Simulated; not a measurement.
Reactions of `COC(=O)c1ccco1`.

Computed with an electronic-structure code on PBE0-D4/def2-TZVP structures; ΔE is electronic, products minus reactants. CCSD(T)/CBS is the MP2 limit (def2-TZVPP, def2-QZVPP) plus CCSD(T) − MP2 in def2-TZVPP, frozen cores. This one scheme is used for every species, atoms too. For atomizations the MP2-based limit and the directly extrapolated one differ by several kJ/mol either way, and by 10 to 25 for some Ge, Se and Sn compounds, so smaller differences from it don't rank the levels. Functionals use def2-TZVPP. No spin–orbit coupling; open shells (•) take unrestricted orbitals. Spin–orbit coupling would lower the free atoms: a little for C, O. Bonds to Br are less sure, by a few kJ/mol each and by 10 to 20 or more in all where they break to atoms, as the def2 sets lack core-valence functions. Scalar relativity is left out up to krypton. One conformer a species, not always the lowest.

| reaction | CCSD/CBS(def2) (kJ/mol) | CCSD(T)/def2-SVP (kJ/mol) | LDA (SPW92) (kJ/mol) | CCSD(T)/CBS(def2) (kJ/mol) |
| --- | --- | --- | --- | --- |
| `COC(=O)c1ccco1` → `Oc1ccc(O)c(O)c1` | -55 | -19 | -68 | -55 |
| `COC(=O)c1ccco1` + H₂ → `O=Cc1ccco1` + CH₃OH | 8 | 27 | 38 | 14 |
| `COC(=O)c1ccco1` + CH₃OH → `COC(=O)OC` + `c1ccoc1` | -20 | -26 | -19 | -16 |
| `COC(=O)c1ccco1` + HBr → `Brc1ccco1` + `COC=O` | 59 | 77 | 72 | 59 |
| `COC(=O)c1ccco1` + `[OH][Al]([F])[F]` → `C[O][Al]([F])[F]` + `O=C(O)c1ccco1` | 19 | 11 | 19 | 21 |
| `COC(=O)c1ccco1` + H₂O → `O=C(O)c1ccco1` + CH₃OH | 17 | 10 | 14 | 19 |
| `COC(=O)c1ccco1` → 6 C• + 6 H• + 3 O• | 6794 | 6667 | 8254 | 6949 |
| `COC(=O)c1ccco1` → `[CH2]` (triplet) + `O=C(O)c1ccco1` | 382 | 381 | 466 | 394 |
| `COC(=O)c1ccco1` + `Clc1ccccc1` → `COC(=O)c1ccc(Cl)cc1` + `c1ccoc1` | -4 | -7 | -2 | -4 |
| `COC(=O)c1ccco1` + `C=S` → `CC=S` + `O=C(O)c1ccco1` | -67 | -61 | -78 | -67 |

Largest T1 diagnostic: 0.016, for `C=S`.

Wall-clock times of runs on species here (2 to 18 atoms): PBE0-D4/def2-TZVPP single point (19 runs), 0.05 to 8.5 s each on 2 to 4 threads, plus one NVIDIA H100 GPU for 5 of the runs; PBE0-D4/def2-TZVP vibrational analysis (18 runs), 0.15 s to 4.6 min each on 2 to 4 threads, plus one NVIDIA H100 GPU for 4 of the runs. They ran on various AMD EPYC and Arm Neoverse processors (where recorded). Some hosts and some GPUs were shared, so the times are rough. The program was a development build.
